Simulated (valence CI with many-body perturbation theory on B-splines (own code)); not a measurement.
# Ac82+: E2, E3, M1, M2 decay

Computed by relativistic CI+MBPT: five valence electrons over a frozen Dirac-Fock core [He], a basis of 9 s, 9 p, 8 d, 6 f, 3 g, 1 h functions for each j, with the one-electron correlation potential Σ1 (screened to all orders), the two-electron term Σ2, the three-electron term Σ3, Breit, model QED; selected single and double excitations, second order for the rest (own B-spline code, finite nucleus).

The last digits are not significant, and no measured levels were compared; by estimate large intervals hold to a few tenths of a per cent, small ones and those within an open d or f shell to about a per cent. Among the levels kept, up to 1200 cm⁻¹ of a level comes from second order outside the variational space, and about a tenth of that is noise between levels of different J, which matters for small intervals.

Lines 1 to 50 of 66 in falling wavelength, among levels below 18016 eV, chosen from the decays that carry over 1 % of a level's rate. Wavelengths and rates use the calculated energies. Electric multipoles are in the length gauge, E1 and E2 with the static RPA response of the core. Weak lines are less certain than strong ones. Lines between different terms over intervals too small for the method are left out, as are lines whose strength nearly cancels. The highest levels of a list are the least certain.

Levels are named by their leading jj configuration (3d3/2^4 stands for four electrons in 3d with j = 3/2), which in mixed levels can hold well under half, so a name can repeat and another be missing. Letters in brackets count levels of one name in rising energy.

```
λ vac (Å)                               Upper                       Lower  Type   A (s⁻¹)  Branch %
    3.703          (2s^2 2p1/2 2p3/2^2) J=3/2  (2s^2 2p1/2^2 2p3/2) J=3/2    M1  3.30e+11      99.6
    3.690                (2s^2 2p3/2^3) J=3/2  (2s^2 2p1/2 2p3/2^2) J=1/2    M1  8.25e+10       8.1
    3.688  (2s^2 2p1/2 2p3/2 3p3/2) J=5/2 [a]  (2s^2 2p1/2^2 3p3/2) J=3/2    M1  2.11e+11       1.4
    3.679          (2s^2 2p1/2 2p3/2^2) J=5/2  (2s^2 2p1/2^2 2p3/2) J=3/2    M1  5.45e+10      92.2
    3.679          (2s^2 2p1/2 2p3/2^2) J=5/2  (2s^2 2p1/2^2 2p3/2) J=3/2    E2  4.61e+09       7.8
    3.676      (2s^2 2p1/2 2p3/2 3p1/2) J=1/2  (2s^2 2p1/2^2 3p1/2) J=1/2    M1  2.24e+11       4.0
    3.669  (2s^2 2p1/2 2p3/2 3p1/2) J=3/2 [a]  (2s^2 2p1/2^2 3p1/2) J=1/2    M1  1.63e+11       2.4
    3.611                (2s^2 2p3/2^3) J=3/2  (2s^2 2p1/2 2p3/2^2) J=5/2    M1  8.78e+10       8.6
    3.601          (2s^2 2p1/2 2p3/2^2) J=1/2  (2s^2 2p1/2^2 2p3/2) J=3/2    M1  1.74e+11      97.9
    3.601          (2s^2 2p1/2 2p3/2^2) J=1/2  (2s^2 2p1/2^2 2p3/2) J=3/2    E2  3.68e+09       2.1
    3.588                (2s^2 2p3/2^3) J=3/2  (2s^2 2p1/2 2p3/2^2) J=3/2    M1  3.48e+11      34.0
   0.9727      (2s^2 2p1/2 2p3/2 3p1/2) J=1/2  (2s^2 2p1/2 2p3/2^2) J=1/2    M1  1.33e+11       2.4
   0.9723  (2s^2 2p1/2 2p3/2 3p1/2) J=3/2 [a]  (2s^2 2p1/2 2p3/2^2) J=1/2    E2  7.86e+11      11.8
   0.9723  (2s^2 2p1/2 2p3/2 3p1/2) J=3/2 [a]  (2s^2 2p1/2 2p3/2^2) J=1/2    M1  6.93e+10       1.0
   0.9714      (2s^2 2p1/2 2p3/2 3p1/2) J=5/2  (2s^2 2p1/2 2p3/2^2) J=1/2    E2  1.63e+12      19.7
   0.9674          (2s^2 2p1/2^2 3p1/2) J=1/2  (2s^2 2p1/2^2 2p3/2) J=3/2    E2  8.38e+12      94.2
   0.9674          (2s^2 2p1/2^2 3p1/2) J=1/2  (2s^2 2p1/2^2 2p3/2) J=3/2    M1  4.02e+11       4.5
   0.9672      (2s^2 2p1/2 2p3/2 3p1/2) J=1/2  (2s^2 2p1/2 2p3/2^2) J=5/2    E2  1.71e+12      30.4
   0.9667  (2s^2 2p1/2 2p3/2 3p1/2) J=3/2 [a]  (2s^2 2p1/2 2p3/2^2) J=5/2    M1  2.48e+11       3.7
   0.9667  (2s^2 2p1/2 2p3/2 3p1/2) J=3/2 [a]  (2s^2 2p1/2 2p3/2^2) J=5/2    E2  1.02e+11       1.5
   0.9667  (2s^2 2p1/2 2p3/2 3p1/2) J=3/2 [b]  (2s^2 2p1/2 2p3/2^2) J=1/2    E2  8.39e+11       6.9
   0.9659      (2s^2 2p1/2 2p3/2 3p1/2) J=5/2  (2s^2 2p1/2 2p3/2^2) J=5/2    E2  4.73e+12      57.1
   0.9659      (2s^2 2p1/2 2p3/2 3p1/2) J=5/2  (2s^2 2p1/2 2p3/2^2) J=5/2    M1  1.92e+11       2.3
   0.9655      (2s^2 2p1/2 2p3/2 3p1/2) J=1/2  (2s^2 2p1/2 2p3/2^2) J=3/2    E2  2.57e+12      45.7
   0.9655      (2s^2 2p1/2 2p3/2 3p1/2) J=1/2  (2s^2 2p1/2 2p3/2^2) J=3/2    M1  3.43e+11       6.1
   0.9651  (2s^2 2p1/2 2p3/2 3p1/2) J=3/2 [a]  (2s^2 2p1/2 2p3/2^2) J=3/2    E2  4.97e+12      74.4
   0.9642      (2s^2 2p1/2 2p3/2 3p1/2) J=5/2  (2s^2 2p1/2 2p3/2^2) J=3/2    E2  1.18e+12      14.3
   0.9612  (2s^2 2p1/2 2p3/2 3p1/2) J=3/2 [b]  (2s^2 2p1/2 2p3/2^2) J=5/2    E2  4.64e+12      38.4
   0.9596  (2s^2 2p1/2 2p3/2 3p1/2) J=3/2 [b]  (2s^2 2p1/2 2p3/2^2) J=3/2    E2  4.58e+11       3.8
   0.9596  (2s^2 2p1/2 2p3/2 3p1/2) J=3/2 [b]  (2s^2 2p1/2 2p3/2^2) J=3/2    M1  1.85e+11       1.5
   0.8995  (2s^2 2p1/2 2p3/2 3p3/2) J=3/2 [b]  (2s^2 2p1/2 2p3/2^2) J=1/2    E2  1.64e+12      11.7
   0.8990  (2s^2 2p1/2 2p3/2 3p3/2) J=5/2 [b]  (2s^2 2p1/2 2p3/2^2) J=1/2    E2  1.72e+12      10.0
   0.8985  (2s 2p1/2^2 2p3/2 3p3/2) J=1/2 [b]  (2s 2p1/2^2 2p3/2^2) J=3/2    E2  5.28e+12       3.7
   0.8976  (2s^2 2p1/2 2p3/2 3p3/2) J=5/2 [a]  (2s^2 2p1/2 2p3/2^2) J=5/2    E2  6.82e+11       4.4
   0.8973  (2s^2 2p1/2 2p3/2 3p3/2) J=1/2 [a]  (2s^2 2p1/2 2p3/2^2) J=5/2    E2  8.36e+11       4.8
   0.8971          (2s^2 2p1/2^2 3p3/2) J=3/2  (2s^2 2p1/2^2 2p3/2) J=3/2    E2  4.32e+12      29.1
   0.8970  (2s^2 2p1/2 2p3/2 3p3/2) J=3/2 [a]  (2s^2 2p1/2 2p3/2^2) J=5/2    E2  2.25e+12      12.6
   0.8967      (2s^2 2p1/2 2p3/2 3p3/2) J=7/2  (2s^2 2p1/2 2p3/2^2) J=5/2    E2  3.09e+12      17.5
   0.8962  (2s^2 2p1/2 2p3/2 3p3/2) J=5/2 [a]  (2s^2 2p1/2 2p3/2^2) J=3/2    E2  2.72e+12      17.5
   0.8959  (2s^2 2p1/2 2p3/2 3p3/2) J=1/2 [a]  (2s^2 2p1/2 2p3/2^2) J=3/2    E2  2.70e+12      15.5
   0.8956  (2s^2 2p1/2 2p3/2 3p3/2) J=3/2 [a]  (2s^2 2p1/2 2p3/2^2) J=3/2    E2  9.98e+11       5.6
   0.8953      (2s^2 2p1/2 2p3/2 3p3/2) J=7/2  (2s^2 2p1/2 2p3/2^2) J=3/2    E2  3.48e+11       2.0
   0.8948  (2s^2 2p1/2 2p3/2 3p3/2) J=3/2 [b]  (2s^2 2p1/2 2p3/2^2) J=5/2    E2  1.55e+11       1.1
   0.8922  (2s^2 2p1/2 2p3/2 3p3/2) J=1/2 [b]  (2s^2 2p1/2 2p3/2^2) J=5/2    E2  5.81e+12      24.2
   0.8908  (2s^2 2p1/2 2p3/2 3p3/2) J=1/2 [b]  (2s^2 2p1/2 2p3/2^2) J=3/2    E2  2.90e+12      12.1
   0.8895  (2s 2p1/2^2 2p3/2 3p3/2) J=1/2 [b]  (2s 2p1/2^2 2p3/2^2) J=5/2    E2  1.56e+12       1.1
   0.8769      (2s 2p1/2^2 2p3/2 3d5/2) J=9/2  (2s 2p1/2^2 2p3/2^2) J=5/2    M2  3.43e+11      51.2
   0.8769      (2s 2p1/2^2 2p3/2 3d5/2) J=9/2  (2s 2p1/2^2 2p3/2^2) J=5/2    E3  2.22e+10       3.3
   0.8737      (2s^2 2p1/2 2p3/2 3d5/2) J=9/2  (2s^2 2p1/2 2p3/2^2) J=5/2    M2  3.43e+11      47.7
   0.8737      (2s^2 2p1/2 2p3/2 3d5/2) J=9/2  (2s^2 2p1/2 2p3/2^2) J=5/2    E3  2.27e+10       3.2
```

The run behind this took 91 s of wall time on one thread of AMD EPYC 9R45 (Zen 5). The host was shared with other jobs.
